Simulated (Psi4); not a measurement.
F$_{6}$Ga$_{2}$, singlet, at a GFN2-xTB geometry (such geometries of metal compounds can be far from the true shape).

The Psi4 input:
```
memory 2 GB

molecule mol {
0 1
Ga    1.493441   -0.012193    0.004877
Ga   -1.493441    0.012193   -0.004877
F     0.009976    1.223662    0.004357
F     2.246525   -0.023817    1.544930
F     2.256656   -0.012949   -1.530225
F    -0.009976   -1.223662   -0.004357
F    -2.256656    0.012949    1.530225
F    -2.246525    0.023817   -1.544930
}

set {
  basis sto-3g
  reference rks
}

energy('b3lyp')
print_variables()
```

Task: Estimate the number of basis functions that B3LYP/STO-3G (Psi4) returns for this input.

Result: 66

Task: What dipole moment does B3LYP/STO-3G give?

Result: 0.00 D

Task: Give the nuclear repulsion energy at the level B3LYP/STO-3G.

Result: 1161.3498 Eh

Task: Give the total energy at the level B3LYP/STO-3G.

Result: -4394.8991 Eh
